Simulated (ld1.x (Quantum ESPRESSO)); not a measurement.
# Before and after: TM potential for radium

ld1.x (Quantum ESPRESSO) 7.5 input, shortened:

```
&input
   title='Ra', zed=88., rel=1, dft='BLYP', iswitch=3,
   config='[Rn] 6d0 7s0 7p0'
 /
 &inputp
   pseudotype=2, tm=.true., lloc=0,
   nlcc=.true.
 /
3
6P  2  1   6.00   0.00  2.80  2.80  0.0
6D  3  2   0.00   0.00  3.55  3.55  0.0
7S  1  0   0.00   0.00  3.65  3.65  0.0
 &test
   configts(1)='6p6 6d0 7s0 7p0'
 /
```

Change: functional PBEsol.

Cutoffs: the cutoffs (Ry, on a coarse ladder) from which the occupation-weighted sum of valence levels, in a spherical-Bessel basis at the reference potential, stays within 10 and 1 mRy of its value at 400 Ry; they do not see the model core or the augmentation charge, which bear on the density cutoff. Errors are all-electron minus pseudo energies relative to the spin-unpolarised reference configuration.

What does the change do?

The potential gets neither clearly harder nor softer (15 Ry and 25 Ry → 15 Ry and 25 Ry); of the 7 tests that both files solve, the error grows in 1 and shrinks in 4 by more than 15 % and 0.3 meV (median size 12.9 → 8.7 meV); neither file shows a bound ghost.

| quantity | base | changed |
| --- | --- | --- |
| cutoff, loose | 15 Ry | 15 Ry |
| cutoff, tight | 25 Ry | 25 Ry |
| bound ghosts | none | none |
| error for 6p6 6d0 7s2 7p0, meV [ΔE -15.58 → -15.55 eV] | +21 | +16 |
| error for 6p6 6d0 7s1 7p0, meV [ΔE -10.22 → -10.08 eV] | +6.4 | +3.1 |
| error for 6p6 6d0 7s1.5 7p0, meV [ΔE -13.47 → -13.36 eV] | +13 | +8.7 |
| error for 6p6 6d0.5 7s1.5 7p0, meV [ΔE -14.58 → -14.55 eV] | +12 | +7.3 |
| error for 6p6 6d0 7s0 7p2, meV [ΔE -10.59 → -10.69 eV] | -471 | -427 |
| error for 6p6 6d1 7s1 7p0, meV [ΔE -13.58 → -13.55 eV] | -2.4 | -8.1 |
| error for 6p6 6d0 7s1 7p1, meV [ΔE -13.20 → -13.18 eV] | -176 | -175 |
| s: phases at 3.97 bohr within 0.05 rad from the reference energy up to (Ry; the scan ends near 5) | 0.3 | 0.4 |
| p: phases at 3.97 bohr within 0.05 rad from the reference energy up to (Ry; the scan ends near 5) | -1.1 | -1.1 |
| d: phases at 3.97 bohr within 0.05 rad from the reference energy up to (Ry; the scan ends near 5) | 0.3 | 0.3 |

Time and hardware: of two timed runs behind this, the shorter took 2.6 s of wall time and the longer 3 s, on one thread (processor not recorded).
